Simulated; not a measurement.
Computed with an electronic-structure code on PBE0-D4/def2-TZVP structures; ΔE is electronic, products minus reactants. CCSD(T)/CBS adds triple-zeta CCSD(T) − MP2 to the extrapolated MP2 energy (def2 sets, frozen cores). DFT in def2-TZVPP. Each species was taken in one conformer, which may not be the lowest. Close contacts that the SMILES don't draw, and that count in the energies: O···B 1.68 Å in `BCO`.

`BO[SiH](C)C` + ethanol → `BCO` + `CO[SiH](C)C`  (formal exchange of groups at a B–O bond)

`BO[SiH](C)C`:

Cartesian coordinates in Å:
```
B -0.936 0.990 1.971
O -0.403 1.224 0.762
Si -0.134 0.299 -0.600
C -0.693 -1.457 -0.348
C 1.680 0.408 -0.988
H -0.982 1.897 2.756
H -1.353 -0.104 2.256
H -0.930 0.937 -1.682
H -0.535 -2.030 -1.267
H -1.756 -1.509 -0.100
H -0.135 -1.946 0.454
H 2.278 -0.053 -0.198
H 1.905 -0.105 -1.927
H 1.993 1.450 -1.088
```

`CCO`:

Cartesian coordinates in Å:
```
C -0.671 0.428 0.448
C 0.155 -0.546 -0.364
O 1.322 0.040 -0.903
H -1.588 -0.046 0.807
H -0.943 1.297 -0.155
H -0.117 0.780 1.324
H -0.417 -0.903 -1.224
H 0.407 -1.427 0.244
H 1.852 0.379 -0.177
```

`BCO`:

```xyz
8

B    -0.372   -0.579   -0.574
C    -0.333    0.524    0.516
O     0.956    0.386   -0.235
H    -0.782   -0.324   -1.666
H    -0.144   -1.710   -0.250
H    -0.196    0.302    1.571
H    -0.704    1.528    0.341
H     1.574   -0.126    0.296
```

`CO[SiH](C)C`:

```xyz
15

C     1.801    1.218   -0.766
O     1.199   -0.027   -0.521
Si   -0.094   -0.218    0.486
C    -0.395   -2.047    0.605
C    -1.592    0.695   -0.153
H     2.056    1.736    0.167
H     2.722    1.054   -1.329
H     1.150    1.873   -1.357
H     0.261    0.348    1.825
H    -0.644   -2.462   -0.375
H    -1.224   -2.260    1.285
H     0.492   -2.564    0.977
H    -1.888    0.325   -1.137
H    -2.438    0.563    0.528
H    -1.403    1.768   -0.236
```

CCSD(T)/CBS gives +49.5 kcal/mol.

Question: Another level gave +49.7 kcal/mol. Which?
A. HF/def2-TZVPP
B. CCSD(T)/def2-TZVPP
C. PBE0/def2-TZVPP
D. B2PLYP/def2-TZVPP

Answer: D. B2PLYP 49.7, PBE0 47.4, CCSD(T)/def2-TZVPP 48.7, HF/def2-TZVPP 56.2 kcal/mol.

Largest T1 diagnostic among the species: 0.012.

In def2-TZVPP, CCSD(T) changes the Hartree–Fock value by −7.5 kcal/mol (the triples alone add −1.1 kcal/mol) and MP2 changes it by −7.1 kcal/mol. From PBE to PBE0 (25 % exact exchange), in def2-TZVPP and without D4, ΔE moves by +2.0 kcal/mol.

CCSD(T)/CBS has its own doubt, a few kJ/mol and more with outer-core shells, so smaller differences from it don't rank the levels.

Wall-clock times of runs on species here (8 to 15 atoms): PBE0-D4/def2-TZVPP single point (4 runs), 1.6 to 4.2 s each; PBE0-D4/def2-TZVP relaxation (4 runs), 14 to 32 s each; PBE0-D4/def2-TZVP vibrational analysis (3 runs), 49 s to 3.8 min each; CCSD(T)/def2-TZVPP single point (4 runs), 20 s to 10 min each. They ran on 2 to 4 threads of Arm Neoverse V1 or Arm Neoverse V2 (where recorded). Some hosts were shared with other jobs. The program was a development build.
